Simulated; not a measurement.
All-electron atom: Xe3+ in [Kr] 4d10 5s2 5p3 (the NIST ground configuration).

All-electron calculation, scalar-relativistic Kohn-Sham, PBE, spin-unpolarised, spherical densities, point nucleus. Program: a radial shooting solver on a logarithmic mesh with Libxc functionals.

Energy parts (Ry):
part                        energy
total                 -14889.75078
kinetic                15659.02050
electron-nucleus      -35914.40063
Hartree                 5736.63289
exchange-correlation    -371.00355

Orbitals (lengths in bohr, moments of r in powers of bohr; <r^-3> diverges for s and p1/2; r(max) is where P^2 peaks; r(90%) holds 90 % of the orbital's charge):
orbital  occ.  eigenvalue (Ry)      <r>  <r^-3>  r(90%)   r(max)
1s          2        -2528.933  0.02666       -  0.0480  0.01715
2s          2        -395.6953   0.1146       -   0.177  0.09696
2p          6        -355.3014   0.1003    6170   0.163  0.07780
3s          2        -82.92207   0.3064       -   0.450   0.2789
3p          6        -69.87746   0.3044    1191   0.456   0.2729
3d         10        -50.53983   0.2809   164.0   0.441   0.2259
4s          2        -16.98862   0.7163       -    1.03   0.6609
4p          6        -12.85572   0.7641   238.3    1.12   0.6932
4d         10         -6.82643   0.8724   25.46    1.32   0.7475
4f          0         -1.13357    1.971   1.215    3.48    1.144
5s          2         -3.69199    1.747       -    2.50    1.582
5p          3         -2.71475    2.009   32.99    2.90    1.795
6s          0         -1.34279    3.768       -    5.29    3.593

The highest occupied level is 5p at -36.936 eV. The density falls to 0.001 e/bohr^3 at r = 3.64 bohr. For comparison, the ionisation energy in NIST's Atomic Spectra Database is 42.2 eV (measured). In exact Kohn-Sham theory the highest level is minus the ionisation energy, but local and semilocal functionals leave it too shallow, through self-interaction and a potential that decays too fast; potentials with the right tail come closer. Summed over all electrons, <r^2> = 36.36 bohr^2, which gives a Langevin (diamagnetic) susceptibility term of -28.8 x 10^-6 cm^3/mol.

Beside tabulated values, note that spin-unpolarised runs miss the spin-polarisation part of the exchange energy of open shells.

The calculation behind this took 0.12 s of wall time on one thread (processor not recorded).
